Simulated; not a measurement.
**Ligand exchange: C3H9Al + B(CH3)(SH)2 → C3H9AlS + BH(CH3)(SH)**

Gas-phase species: C3H9Al `C[CH2][AlH][CH3]`, singlet; B(CH3)(SH)2, singlet; C3H9AlS `C[CH2][Al]([CH3])[SH]`, singlet; BH(CH3)(SH), singlet. The partners trade H for SH: Al–H and B–SH bonds give way to Al–SH and B–H.

Shapes, held fixed at every level: PBE0-D4/def2-TZVP. Flexible molecules stand in one conformer, not always the lowest. Programs: an electronic-structure code. Electronic energies: no zero-point or thermal term.

| level | kind | ΔE (kJ/mol) | less CCSD(T)/CBS estimate | core time (sum over the molecules) |
| --- | --- | --- | --- | --- |
| PBE-D4/def2-TZVPP | GGA | -53.8 | +6.4 | 32 s |
| r2SCAN-D4/def2-TZVPP | meta-GGA | -58.7 | +1.5 | 44 s |
| B3LYP-D4/def2-TZVPP | global hybrid | -57.6 | +2.6 | 61 s |
| PBE0-D4/def2-TZVPP | global hybrid | -56.3 | +3.9 | 31 s |
| wB97M-V/def2-TZVPP | range-separated hybrid | -58.6 | +1.6 | 2.1 min |
| CCSD(T)/def2-TZVPP | coupled cluster or CI | -58.9 | +1.3 | – |
| CCSD(T)/CBS estimate | coupled cluster or CI | -60.2 | 0.0 | – |

The highest level, CCSD(T)/CBS estimate, gives ΔE = -60.2 kJ/mol; the levels span -60.2 to -53.8. The column of differences is taken from that level and isn't an error. No measured value is set beside it here. The CBS estimate extrapolates MP2 from def2-TZVPP and def2-QZVPP and adds CCSD(T) − MP2 in the triple-zeta set, cores frozen. Core time is wall time times threads, on shared x86 and Arm servers, and rough.

Timing: 31 timed runs behind this (inputs of 8 to 14 atoms) took 1.9 s to 2.8 min of wall time each (median 7.5 s), on 2 to 4 threads of various AMD EPYC and Intel Xeon processors (where recorded), plus one NVIDIA H100 GPU for 2 of the runs. Some hosts and some GPUs were shared with other jobs. The program was a development build.
